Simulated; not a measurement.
Species: CBr₂F₂, charge 0, singlet. CBr2F2 (SMILES FC(Br)(F)Br).
B3LYP-D3(BJ)/def2-TZVP minimum from the program:
```
C
F 1 1.3321
F 1 1.3321 2 108.09
Br 1 1.9533 2 109.16 3 118.63
Br 1 1.9533 2 109.16 3 -118.63
```
Charge 0, spin multiplicity 1.

Atomisation energy term by term, kcal/mol (programs: the program). Open shells are spin-unrestricted; no spin-orbit coupling. Cores are frozen in correlated methods (noble-gas shells, and filled d and f shells in the p block). No relativity. CBS(X,Y): correlation extrapolated as X^-3, Hartree-Fock from the larger set. A bracket is a step between two methods taken in the basis named. Spin-orbit terms, left out, reach several kcal/mol for Br and I, and more for heavier atoms.

```
term                                                basis  kcal/mol
-----------------------  --------------------------------  --------
Hartree-Fock                                      cc-pVQZ    213.99
CCSD correlation                     CBS(cc-pVTZ,cc-pVQZ)    133.57
(T)                                  CBS(cc-pVTZ,cc-pVQZ)     15.21
CCSDT(Q) - CCSD(T)                                cc-pVDZ      0.71
minus zero-point energy  B3LYP-D3(BJ)/def2-TZVP, harmonic     -7.28
sum: D0                                                       356.2
```
